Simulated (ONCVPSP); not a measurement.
## Building the ONCV potential for carbon (C) (PBE, scalar-relativistic).

```json
{
 "Element": "C",
 "Generator": "ONCVPSP 4.0.1",
 "Type": "optimised norm-conserving Vanderbilt (ONCV)",
 "Functional": "PBE",
 "Relativity": "scalar-relativistic",
 "Frozen core": "[He]",
 "Valence charge": "4",
 "Reference configuration": "2s2 2p2",
 "Partial waves": "2s: rc 1.35 bohr, ncon 4, nbas 7, qcut 5.8 1/bohr, local; 2p: rc 2.75 bohr, ncon 3, nbas 7, qcut 4.6 1/bohr, 3 projectors, debl 3.3 Ha",
 "Local potential": "the s channel",
 "Core correction": "Teter function, fcfact 2.5, rcfact 1.15"
}
```

All-electron outer shells of the reference configuration (PBE, scalar-relativistic, ld1.x):

```tsv
shell	level (eV)	outermost node (bohr)	outermost maximum (bohr)
1s	-273.38	–	0.17
2s	-13.75	0.38	1.22
2p	-5.29	–	1.20
```

(1) Estimate the cutoffs (Ha) at which the residual kinetic energy of the hardest occupied pseudo-wave falls to 1 and 0.1 mHa per electron.

(2) Does the potential have ghost states?

(3) Which valence shell sets the plane-wave cutoff?

(4) Tests: 2s2 2p1; 2s2 2p0; 2s1 2p0; 2s2 2p1.5. Which has the largest error in its energy relative to the reference configuration, and how large is it?

Results:

(1) 15 Ha and 50 Ha. The cutoffs count occupied waves only; projector 3 of the p channel, the hardest unoccupied one, needs 45 Ha at the loose tolerance.

(2) No bound ghost flagged; no localised positive-energy state flagged.

(3) 2s: 15 Ha for 1 mHa per electron, against 7 Ha for 2p.

(4) 2s1 2p0, with +2310 meV (all-electron minus pseudo) on +83.21 eV.

Cost: the ONCVPSP run behind this took 3.2 s of wall time on one thread (processor not recorded).
